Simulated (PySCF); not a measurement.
RaF2(H2O) at several levels of theory

Computed with PySCF 2.14.0 (density fitting, no spin-orbit coupling) at the geometry relaxed with r2SCAN:

```xyz
6
RaF2(H2O) (singlet)
Ra   -0.0416    0.0414    0.0000
F     2.2823    0.1643    0.0000
F    -0.9364    2.1820    0.0000
O    -1.5174   -2.5932    0.0000
H    -1.7668   -3.1378    0.7595
H    -1.7668   -3.1378   -0.7595
```

```
 level                                                        basis    state  HOMO (eV)  gap (eV)  charge on Ra1 (e)  dipole about the centre of mass (D)  largest force component (eV/Å)
r2SCAN     Ra CRENBL with ECP78, F def2-SVP, O def2-SVP, H def2-SVP  singlet      -5.49      4.12               1.07                                10.87                            0.09
 TPSSh                                                     the same  singlet      -5.94      4.32               1.05                                10.83                            0.15
    HF                                                     the same  singlet     -11.66     11.92               1.41                                12.01                            1.44
  PBE0                                                     the same  singlet      -6.95      5.53               1.10                                11.03                            0.18
 wB97X                                                     the same  singlet      -9.28      9.57               1.12                                11.27                            0.20
r2SCAN  Ra CRENBL with ECP78, F def2-TZVP, O def2-TZVP, H def2-TZVP  singlet      -5.97      4.44               1.39                                11.32                            0.38
```

Charges are Mulliken's, which hang on the basis. The relaxation used the grid (50, 194), these runs (75, 302) or, all-electron (x2c bases, spin-free X2C Hamiltonian), (99, 590).

(1) What does r2SCAN with Ra cc-pVDZ-X2C, F x2c-SVPall, O x2c-SVPall, H x2c-SVPall give here?

No frequency check is given that shows the relaxed geometry to be a minimum.

## Answers

(1) state singlet, HOMO (eV) -5.54, gap (eV) 4.04, charge on Ra1 (e) 1.04, dipole about the centre of mass (D) 11.02, largest force component (eV/Å) 0.36. Time: 29 s on 2 threads of Arm Neoverse V1, with other jobs on the host, from free ions and atoms.
